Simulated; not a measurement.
Db2+, 103 electrons, occupied as [Rn] 5f14 6d2 7s1. Calculated with a radial shooting solver on a logarithmic mesh with Libxc functionals: Dirac Kohn-Sham, PBE, spin-unpolarised, spherical densities, finite nucleus; open shells fill j = l - 1/2 first; Fermi nuclear charge, rms radius 5.96 fm (estimated from 0.836 A^(1/3) + 0.57 fm).

Radial electron density D(r) = 4 pi r^2 rho(r):

r (bohr),D(r) (e/bohr)
0.001939,95.50
0.002275,109.5
0.002648,123.3
0.003108,137.7
0.003618,150.6
0.004246,162.6
0.004943,171.4
0.005801,177.3
0.006753,178.9
0.007925,176.3
0.009226,170.5
0.01083,162.6
0.0126,155.8
0.01467,152.6
0.01722,155.7
0.02004,165.8
0.02352,182.0
0.02738,198.0
0.03214,208.7
0.03741,207.9
0.0439,195.7
0.05111,180.4
0.05998,172.1
0.06982,179.1
0.08194,197.6
0.09539,210.0
0.1119,201.4
0.1303,174.1
0.1529,146.7
0.178,141.6
0.2089,154.7
0.2432,160.0
0.2854,138.6
0.3323,101.8
0.3868,72.06
0.4539,60.90
0.5285,61.04
0.6202,58.23
0.722,49.14
0.8472,37.36
0.9863,27.81
1.157,19.98
1.347,13.93
1.581,8.845
1.841,5.375
2.16,3.076
2.515,1.807
2.951,1.010
3.436,0.5336
4.032,0.2303
4.694,0.08302
5.508,0.02099
6.412,0.004031
7.525,0.0004678

D(r) has 5 maxima, at r = 0.00665, 0.0343, 0.0977, 0.236, 0.537 bohr, and minima at 0.0149, 0.0605, 0.170, 0.476 bohr, inside which lie 2.18, 10.70, 30.26, 63.81 electrons.

The calculation behind this took 0.24 s of wall time on one thread (processor not recorded).
